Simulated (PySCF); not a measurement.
C5H10OSi.
Z-matrix (Å and degrees, PBE0-D3(BJ)/def2-SVP geometry), rows numbered from 1:
```
Si
O   1  1.6639
C   2  1.4087  1  123.43
C   3  1.4836  2  110.71  1   177.90
C   4  1.4934  3  130.48  2   -94.06
C   4  1.4741  3  132.05  2  -178.09
C   6  1.4934  4   60.44  5   120.43
H   1  1.4981  2  111.08  3    60.93
H   1  1.4872  2  106.63  3  -179.13
H   1  1.4981  2  110.82  3   -59.21
H   3  1.1085  2  110.46  1    57.12
H   3  1.1080  2  110.47  1   -61.29
H   5  1.0961  4  116.27  6   107.03
H   5  1.1001  4  119.65  6  -108.72
H   6  1.0896  4  130.92  5  -119.70
H   7  1.1002  4  119.70  6   108.67
H   7  1.0963  4  116.24  6  -107.05
```

Computed with PySCF at PBE0/pcSseg-1 and wB97X-D/def2-SVPD, non-relativistic, on one gas-phase PBE0-D3(BJ)/def2-SVP geometry that isn't relaxed in the solvent. The solvent is an IEF-PCM continuum (cavity from Bondi-type radii × 1.2). Specific hydrogen bonds and non-electrostatic terms are outside this model.

Gas phase at PBE0/pcSseg-1: HOMO -7.23 eV, LUMO 0.48 eV, dipole 1.57 D.

**Question.** What does the continuum do to the energy, the frontier levels and the dipole at PBE0/pcSseg-1 in tetrahydrofuran and water?

**Answer.** 
| solvent | ε | E(solvent) − E(gas) (kJ/mol) | polarisation term (kJ/mol) | distortion of the solute (kJ/mol) | HOMO (eV) | LUMO (eV) | dipole (D) |
| --- | --- | --- | --- | --- | --- | --- | --- |
| tetrahydrofuran | 7.426 | -12.20 | -13.74 | 1.54 | -7.16 | 0.53 | 2.07 |
| water | 78.36 | -15.69 | -18.37 | 2.68 | -7.16 | 0.53 | 2.24 |

The polarisation term is half the interaction of the solute with the surface charges that it induces; the rest is the cost of distorting the solute's density. The sum is the electrostatic part of solvation alone. From tetrahydrofuran to water the lowering changes by a factor 1.29, Onsager's factor (ε − 1)/(2ε + 1) by 1.21 and ε itself by 10.6.

**Question.** Which radius a makes the point-dipole formula ΔE = −[(ε − 1)/(2ε + 1)]·μ²/a³ give the value in water, with the gas-phase dipole?

**Answer.** μ = 0.616 au and |ΔE| = 0.00598 Eh give a = 1.67 Å; the farthest nucleus lies 4.09 Å from the centroid of the nuclei, so such a sphere wouldn't even hold the nuclei. The formula assumes a rigid point dipole at the centre of a sphere.

**Question.** Which Hirshfeld charges (PBE0/pcSseg-1) respond most in tetrahydrofuran (means over atoms taken as equivalent)?

**Answer.** 
```json
{"atoms": "O2", "environment": "silyl ether oxygen", "gas (e)": "-0.232", "solvent (e)": "-0.245", "change": "-0.013"}
{"atoms": "H11/H12", "environment": "methylene hydrogen", "gas (e)": "+0.038", "solvent (e)": "+0.045", "change": "+0.007"}
{"atoms": "H15", "environment": "methine hydrogen", "gas (e)": "+0.056", "solvent (e)": "+0.062", "change": "+0.006"}
{"atoms": "C4", "environment": "sp3 carbon at a ring junction", "gas (e)": "-0.011", "solvent (e)": "-0.017", "change": "-0.006"}
{"atoms": "C5/C7", "environment": "three-membered-ring carbon", "gas (e)": "-0.076", "solvent (e)": "-0.081", "change": "-0.005"}
{"atoms": "H13/H17", "environment": "methylene hydrogen", "gas (e)": "+0.048", "solvent (e)": "+0.052", "change": "+0.004"}
{"atoms": "H14/H16", "environment": "methylene hydrogen", "gas (e)": "+0.040", "solvent (e)": "+0.039", "change": "-0.001"}
{"atoms": "C3", "environment": "sp3 carbon bound to oxygen", "gas (e)": "+0.011", "solvent (e)": "+0.010", "change": "-0.001"}
```

Gas phase at wB97X-D/def2-SVPD: HOMO -9.07 eV, LUMO 1.93 eV, dipole 1.45 D.

**Question.** What does the continuum do to the energy, the frontier levels and the dipole at wB97X-D/def2-SVPD in tetrahydrofuran?

**Answer.** 
```json
{"solvent": "tetrahydrofuran", "ε": "7.426", "E(solvent) − E(gas) (kJ/mol)": "-11.19", "polarisation term (kJ/mol)": "-12.89", "distortion of the solute (kJ/mol)": "1.70", "HOMO (eV)": "-9.00", "LUMO (eV)": "1.98", "dipole (D)": "1.99"}
```

**Question.** How does the static polarisability (wB97X-D/def2-SVPD, frozen core, with the continuum's full static response) change?

**Answer.** 
| medium | isotropic (au) | principal values (au) | ⟨r²⟩ of the electrons (bohr²) |
| --- | --- | --- | --- |
| gas | 86.9 | 77.5, 82.5, 100.6 | 1301.2 |
| tetrahydrofuran | 109.2 | 101.2, 107.2, 119.1 | 1300.6 |

The isotropic value in tetrahydrofuran is 1.26 times the gas-phase one; no cavity-field correction is applied. ⟨r²⟩ is taken about the centre of nuclear charge.

Note: wB97X-D ran without an empirical dispersion term, which enters the total energy and its gradient alone.

Wall time of the runs with 17 atoms in the input: PBE0/pcSseg-1 NMR shielding (3 runs), 38 to 43 s each; TDDFT wB97X-D/def2-SVPD (2 runs), 82 s to 5.3 min each. They ran on one thread of Arm Neoverse N1. The times give a sense of scale, and aren't a controlled comparison. The hosts were shared with other jobs, which can slow a run.
